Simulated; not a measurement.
Species: H5N2Si, SMILES `N[SiH]N` (charge 0, multiplicity 2).

**Question.** Give a relaxed geometry from CAM-B3LYP-D3(BJ)/def2-TZVP run with an electronic-structure code.

**Answer.** One answer among several that fit: the end point of this relaxation (other conformers can exist; outside a Z-matrix the atoms follow the SMILES, hydrogens last).
Cartesian coordinates (Å) in one orientation:
```xyz
8

N     -1.336    -0.323    -0.435
Si    -0.061     0.783    -0.160
N      1.336    -0.157     0.174
H     -1.423    -1.190     0.070
H     -2.141    -0.106    -0.995
H     -0.188     1.663     1.044
H      1.661    -0.857    -0.473
H      2.087     0.217     0.731
```
